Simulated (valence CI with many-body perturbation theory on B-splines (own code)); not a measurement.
**Forbidden lines of Mc⁶⁴⁺**

Calculated by relativistic CI+MBPT: five valence electrons over a frozen Dirac-Fock core [Kr] 4d10, radial functions for each j: 7 s, 7 p, 7 d, 7 f, 4 g, 2 h, with the one-electron correlation potential Σ1 (screened to all orders), the two-electron term Σ2, the three-electron term Σ3, Breit, model QED; selected single and double excitations, second order for the rest (own B-spline code, finite nucleus).

The last digits are not significant, and no measured levels were compared; by estimate large intervals hold to a few tenths of a per cent, small ones and those within an open d or f shell to about a per cent. Among the levels kept, up to 430 cm⁻¹ of a level comes from second order outside the variational space, and about a tenth of that is noise between levels of different J, which matters for small intervals. Only levels of the ground parity were solved; by the run's estimate the other parity begins above the list, which can be wrong where configurations are misplaced. The start configuration was taken from a lighter ion of the sequence.

Lines 1 to 50 of 120 in falling wavelength, among levels below 945210 cm⁻¹, chosen from the decays that carry over 1 % of a level's rate. Wavelengths and rates use the calculated energies. Electric multipoles are in the length gauge, E1 and E2 with the static RPA response of the core. Weak lines are less certain than strong ones. Lines between different terms over intervals too small for the method are left out, as are lines whose strength nearly cancels. Branching is blank where the lifetime is uncertain.

Levels are named by their leading jj configuration (3d3/2^4 stands for four electrons in 3d with j = 3/2), which in mixed levels can hold well under half, so a name can repeat and another be missing. Letters in brackets count levels of one name in rising energy.

| λ vac (Å) | Upper | Lower | Type | A (s⁻¹) | Branch % |
| --- | --- | --- | --- | --- | --- |
| 7677 | (4f5/2^4 4f7/2) J=11/2 [a] | (4f5/2^4 4f7/2) J=9/2 [a] | M1 | 2.58e+01 | 100.0 |
| 4333 | (4f5/2^4 4f7/2) J=1/2 | (4f5/2^4 4f7/2) J=3/2 [a] | M1 | 4.59e+02 | 67.2 |
| 3679 | (4f5/2^4 4f7/2) J=9/2 [b] | (4f5/2^4 4f7/2) J=7/2 [b] | M1 | 2.57e+02 | 4.7 |
| 2905 | (4f5/2^4 4f7/2) J=11/2 [b] | (4f5/2^4 4f7/2) J=9/2 [b] | M1 | 3.17e+02 |  |
| 2825 | (4f5/2^3 4f7/2^2) J=21/2 | (4f5/2^3 4f7/2^2) J=17/2 [a] | E2 | 6.19e-08 |  |
| 2702 | (4f5/2^4 4f7/2) J=13/2 | (4f5/2^4 4f7/2) J=15/2 | M1 | 3.72e+02 | 99.1 |
| 2628 | (4f5/2^3 4f7/2^2) J=19/2 | (4f5/2^3 4f7/2^2) J=17/2 [a] | M1 | 6.30e+02 | 91.4 |
| 2210 | (4f5/2^3 4f7/2^2) J=17/2 [b] | (4f5/2^3 4f7/2^2) J=17/2 [a] | M1 | 2.26e+01 | 1.5 |
| 1659 | (4f5/2^4 4f7/2) J=9/2 [b] | (4f5/2^4 4f7/2) J=11/2 [a] | M1 | 7.16e+02 | 13.0 |
| 1534 | (4f5/2^4 4f7/2) J=9/2 [a] | (4f5/2^4 4f7/2) J=7/2 [a] | M1 | 4.20e+03 | 96.8 |
| 1364 | (4f5/2^4 4f7/2) J=9/2 [b] | (4f5/2^4 4f7/2) J=9/2 [a] | M1 | 8.63e+02 | 15.6 |
| 1141 | (4f5/2^4 4f7/2) J=11/2 [b] | (4f5/2^4 4f7/2) J=13/2 | M1 | 2.28e+03 |  |
| 1136 | (4f5/2^3 4f7/2^2) J=5/2 [c] | (4f5/2^3 4f7/2^2) J=3/2 [a] | M1 | 5.70e+03 | 1.0 |
| 1056 | (4f5/2^4 4f7/2) J=11/2 [b] | (4f5/2^4 4f7/2) J=11/2 [a] | M1 | 1.05e+03 |  |
| 1035 | (4f5/2^4 4f7/2) J=7/2 [b] | (4f5/2^4 4f7/2) J=5/2 [a] | M1 | 1.02e+04 | 24.5 |
| 928.3 | (4f5/2^4 4f7/2) J=11/2 [b] | (4f5/2^4 4f7/2) J=9/2 [a] | M1 | 2.96e+02 |  |
| 898.6 | (4f5/2^4 4f7/2) J=7/2 [b] | (4f5/2^4 4f7/2) J=7/2 [a] | M1 | 5.92e+03 | 14.2 |
| 755.1 | (4f5/2^4 4f7/2) J=3/2 [b] | (4f5/2^4 4f7/2) J=1/2 | M1 | 4.59e+02 | 2.0 |
| 755.0 | (4f5/2^4 4f7/2) J=5/2 [b] | (4f5/2^4 4f7/2) J=3/2 [a] | M1 | 5.23e+03 | 4.5 |
| 722.2 | (4f5/2^4 4f7/2) J=9/2 [b] | (4f5/2^4 4f7/2) J=7/2 [a] | M1 | 3.67e+03 | 66.5 |
| 706.2 | (4f5/2^4 4f7/2) J=5/2 [b] | (4f5/2^4 4f7/2) J=5/2 [a] | M1 | 5.34e+03 | 4.6 |
| 698.6 | (4f5/2^4 4f7/2) J=7/2 [c] | (4f5/2^4 4f7/2) J=5/2 [b] | M1 | 4.88e+03 | 9.6 |
| 643.1 | (4f5/2^4 4f7/2) J=3/2 [b] | (4f5/2^4 4f7/2) J=3/2 [a] | M1 | 1.04e+03 | 4.6 |
| 639.9 | (4f5/2^4 4f7/2) J=5/2 [b] | (4f5/2^4 4f7/2) J=7/2 [a] | M1 | 4.37e+03 | 3.8 |
| 621.3 | (4f5/2^4 4f7/2) J=7/2 [c] | (4f5/2^4 4f7/2) J=9/2 [b] | M1 | 2.40e+03 | 4.7 |
| 607.3 | (4f5/2^4 4f7/2) J=3/2 [b] | (4f5/2^4 4f7/2) J=5/2 [a] | M1 | 1.10e+03 | 4.9 |
| 531.6 | (4f5/2^4 4f7/2) J=7/2 [c] | (4f5/2^4 4f7/2) J=7/2 [b] | M1 | 1.10e+03 | 2.2 |
| 426.9 | (4f5/2^4 4f7/2) J=7/2 [c] | (4f5/2^4 4f7/2) J=9/2 [a] | M1 | 4.64e+03 | 9.1 |
| 387.1 | (4f5/2^3 4f7/2^2) J=13/2 [a] | (4f5/2^4 4f7/2) J=11/2 [b] | M1 | 2.29e+04 | 1.8 |
| 363.0 | (4f5/2^3 4f7/2^2) J=7/2 [a] | (4f5/2^4 4f7/2) J=9/2 [b] | M1 | 3.39e+04 | 1.4 |
| 351.2 | (4f5/2^4 4f7/2) J=7/2 [c] | (4f5/2^4 4f7/2) J=5/2 [a] | M1 | 2.12e+03 | 4.2 |
| 350.9 | (4f5/2^3 4f7/2^2) J=11/2 [a] | (4f5/2^4 4f7/2) J=9/2 [b] | M1 | 5.92e+04 | 4.0 |
| 346.6 | (4f5/2^3 4f7/2^2) J=9/2 [b] | (4f5/2^4 4f7/2) J=11/2 [b] | M1 | 5.12e+04 | 4.4 |
| 346.4 | (4f5/2^3 4f7/2^2) J=5/2 [b] | (4f5/2^4 4f7/2) J=5/2 [b] | M1 | 9.02e+04 | 4.8 |
| 342.0 | (4f5/2^3 4f7/2^2) J=3/2 [b] | (4f5/2^4 4f7/2) J=3/2 [b] | M1 | 1.34e+05 | 14.3 |
| 334.0 | (4f5/2^4 4f7/2) J=7/2 [c] | (4f5/2^4 4f7/2) J=7/2 [a] | M1 | 1.54e+03 | 3.0 |
| 330.4 | (4f5/2^3 4f7/2^2) J=7/2 [a] | (4f5/2^4 4f7/2) J=7/2 [b] | M1 | 1.79e+05 | 7.6 |
| 317.0 | (4f5/2^3 4f7/2^2) J=3/2 [b] | (4f5/2^4 4f7/2) J=5/2 [b] | M1 | 1.51e+05 | 16.2 |
| 311.9 | (4f5/2^3 4f7/2^2) J=7/2 [b] | (4f5/2^4 4f7/2) J=9/2 [b] | M1 | 2.27e+04 | 2.2 |
| 309.6 | (4f5/2^3 4f7/2^2) J=9/2 [b] | (4f5/2^4 4f7/2) J=9/2 [b] | M1 | 3.59e+05 | 31.1 |
| 307.4 | (4f5/2^3 4f7/2^2) J=9/2 [a] | (4f5/2^4 4f7/2) J=9/2 [a] | M1 | 2.00e+05 | 7.1 |
| 305.8 | (4f5/2^3 4f7/2^2) J=9/2 [d] | (4f5/2^4 4f7/2) J=11/2 [b] | M1 | 9.02e+04 | 7.6 |
| 304.4 | (4f5/2^3 4f7/2^2) J=11/2 [c] | (4f5/2^4 4f7/2) J=11/2 [b] | M1 | 7.05e+05 | 61.9 |
| 304.3 | (4f5/2^3 4f7/2^2) J=15/2 [a] | (4f5/2^4 4f7/2) J=13/2 | M1 | 1.60e+05 | 11.3 |
| 299.7 | (4f5/2^3 4f7/2^2) J=5/2 [b] | (4f5/2^4 4f7/2) J=7/2 [b] | M1 | 1.84e+05 | 9.8 |
| 296.0 | (4f5/2^3 4f7/2^2) J=9/2 [c] | (4f5/2^4 4f7/2) J=9/2 [b] | M1 | 3.22e+04 | 4.1 |
| 295.7 | (4f5/2^3 4f7/2^2) J=11/2 [a] | (4f5/2^4 4f7/2) J=13/2 | M1 | 2.22e+04 | 1.5 |
| 293.3 | (4f5/2^3 4f7/2^2) J=11/2 [b] | (4f5/2^4 4f7/2) J=9/2 [b] | M1 | 2.24e+04 |  |
| 289.6 | (4f5/2^3 4f7/2^2) J=11/2 [a] | (4f5/2^4 4f7/2) J=11/2 [a] | M1 | 5.24e+05 | 35.7 |
| 289.0 | (4f5/2^3 4f7/2^2) J=13/2 [a] | (4f5/2^4 4f7/2) J=13/2 | M1 | 8.12e+05 | 62.2 |

Timing: the calculation behind this took 7.7 min of wall time on one thread of Arm Neoverse V1. The host was shared with other jobs.
